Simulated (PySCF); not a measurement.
Unrelated species, one level of theory. Computed, not measured: TDDFT PBE0/def2-SVPD, vertical, gas phase, core orbitals frozen in the response, def2 core potentials past Kr (PySCF 2.14.0, density-fitted response routines). Geometries: PBE0-D3(BJ)/def2-SVP; one conformer of each isolated species. Triplets are in the Tamm–Dancoff approximation. Atoms past krypton carry core potentials; spin–orbit coupling is left out.

Question: Rank by computed LUMO energy, lowest first.
A. `[H][Hf]([H])([H])[H]`
B. `[Cl][Ge]([Cl])([Cl])[Cl]`
C. `N#Cc1nccc2ccsc12`
D. `CCOCC(C)C`

Answer: B (-2.63 eV), C (-2.28 eV), A (-2.04 eV), D (0.74 eV).

```csv
SMILES,LUMO (eV),f (S1),α (au),HOMO (eV),T1 (eV),S1 mainly
[Cl][Ge]([Cl])([Cl])[Cl],-2.63,0.000,83.1,-9.78,5.37,H-2/H-1/H→L (99%)
N#Cc1nccc2ccsc12,-2.28,0.086,120.6,-7.32,–,H→L (93%)
[H][Hf]([H])([H])[H],-2.04,0.000,50.7,-8.39,3.99,H-2/H-1/H→L/L+1 (≥97%)
CCOCC(C)C,0.74,0.018,81.3,-7.34,6.83,H→L (94%)
```

H and L stand for HOMO and LUMO; a dash means that no computed state gives the value. A slash joins orbitals within 0.01 eV of each other, whose weights are summed (≥ marks a lower bound).

- `[Cl][Ge]([Cl])([Cl])[Cl]`: Löwdin shares by element: HOMO (one of a set within 0.03 eV) chlorine 99% or more; LUMO chlorine 59% or more, germanium 21% (atoms not listed hold the other 19%).
- `N#Cc1nccc2ccsc12`: Löwdin shares by element: HOMO carbon 37% or more, sulfur 27% (atoms not listed hold the other 36%); LUMO carbon 42% or more, nitrogen 16% or more (atoms not listed hold the other 43%).
- `[H][Hf]([H])([H])[H]`: for S1 the Löwdin share of hafnium is 49% in HOMO and 85% in LUMO.
- `CCOCC(C)C`: Löwdin shares by element: HOMO oxygen 56%, carbon 25% or more (atoms not listed hold the other 18%); LUMO carbon 39% or more (atoms not listed hold the other 61%).

Timing: 4 timed runs behind this (TDDFT PBE0/def2-SVPD; inputs of 5 to 21 atoms) needed 5.7 s to 2.8 min of wall time each, on one thread of Intel Xeon 6975P-C (where recorded). Some hosts were shared with other jobs.
